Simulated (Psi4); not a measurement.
C2H7AlO, triplet, at a GFN2-xTB geometry (such geometries of metal compounds can be far from the true shape) (a higher spin typed on purpose: for a closed-shell molecule this is an excited state). Base run: BLYP/cc-pVDZ run with Psi4.

Psi4 was given this input:
```
memory 2 GB

molecule mol {
0 3
  Al   -0.219002    0.055926   -0.148551
  C    -1.388145   -1.830206    0.382372
  H    -0.803359   -2.682541    0.058550
  H    -2.331104   -1.767557   -0.149284
  H    -1.534779   -1.835914    1.455580
  C     0.520910    2.051669   -0.970627
  H     1.431702    1.862237   -1.525498
  H     0.700282    2.708864   -0.128468
  H    -0.266375    2.430867   -1.612613
  O     1.120823   -0.286221    0.760266
  H     1.887483   -0.482000    1.280300
}

set basis cc-pvdz
set reference uks

energy('blyp')
print_variables()
```

The base run was repeated with changes; each row names its change, and settings that it needs were set with it.

| change | ΔE vs base (µEh) | SCF cycles | grid points | basis functions |
|---|---|---|---|---|
| base | 0.0 | 11 | 238556 | 95 |
| dft_nuclear_scheme = stratmann | -7.9 | 11 | 220181 | 95 |
| dft_spherical_points = 974 | -3.4 | 11 | 767244 | 95 |
| dft_basis_tolerance = 1e-8 | 0.0 | 11 | 237494 | 95 |
| dft_radial_points = 50 | -26.1 | 11 | 161122 | 95 |
| damping_percentage = 20 | 0.6 | 21 | 238556 | 95 |
| guess = huckel | 0.0 | 11 | 238556 | 95 |
| puream = false | -4913 | 11 | 238556 | 99 |
| scf_initial_accelerator = ediis | 0.0 | 11 | 238556 | 95 |
| cholesky_tolerance = 1e-6 (with scf_type cd) | 71.5 | 11 | 238556 | 95 |
| dft_radial_points = 99 | -0.1 | 11 | 312928 | 95 |
| scf_type = dfdirj+cosx | 0.0 | 12 | 238556 | 95 |
| df_basis_scf = def2-universal-jkfit | -25.4 | 11 | 238556 | 95 |

Open shells are given as the SCF converged; they aren't shown to be the lowest states, and a large step between rows can be another state.
